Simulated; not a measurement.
NiCl2(CO)2 (NiC2Cl2O2). Total charge 0; singlet. Geometry B3LYP-D4/def2-SVP, that of the neutral singlet.

| atom | x (Å) | y (Å) | z (Å) |
| --- | --- | --- | --- |
| Ni1 | 0.003 | 0.008 | -0.002 |
| Cl2 | -2.027 | 0.778 | -0.132 |
| Cl3 | 2.037 | -0.751 | 0.124 |
| C4 | 0.072 | 0.486 | 1.770 |
| O5 | 0.112 | 0.775 | 2.861 |
| C6 | -0.074 | -0.492 | -1.769 |
| O7 | -0.123 | -0.804 | -2.853 |

(1) Estimate the orbital energies around the gap (eV) with PBE-D4/def2-TZVP, r2SCAN-D4/def2-TZVP, PBE0-D4/def2-TZVP.

Results:

(1) 
```
orbital  PBE-D4/def2-TZVP  r2SCAN-D4/def2-TZVP  PBE0-D4/def2-TZVP
 HOMO−5             -7.93                -8.23              -9.79
 HOMO−4             -7.77                -8.13              -9.18
 HOMO−3             -7.28                -7.63              -9.08
 HOMO−2             -6.91                -7.30              -8.60
 HOMO−1             -6.90                -7.22              -8.51
   HOMO             -6.38                -6.75              -8.15
   LUMO             -4.77                -4.76              -3.45
 LUMO+1             -3.80                -3.74              -2.91
 LUMO+2             -2.98                -2.80              -1.92
 LUMO+3             -2.62                -2.49              -1.63
 LUMO+4             -2.37                -2.20              -1.35
 LUMO+5              0.37                 0.94               0.92
 β HOMO             -6.38                -6.75              -8.15
 β LUMO             -4.77                -4.76              -3.45
```

Wall-clock times with 7 atoms in the input: PBE-D4/def2-TZVP single point, 5.5 s; r2SCAN-D4/def2-TZVP single point, 13 s; PBE0-D4/def2-TZVP single point, 31 s. They ran on 4 threads of Arm Neoverse V1. Launch command: `dft run in.yaml --threads 4 --pin off --events-out ev --progress --plain --max-ram 8704MiB`. Each time covers all that its run computed. The hosts were shared, so the times are rough. The program was a development build.
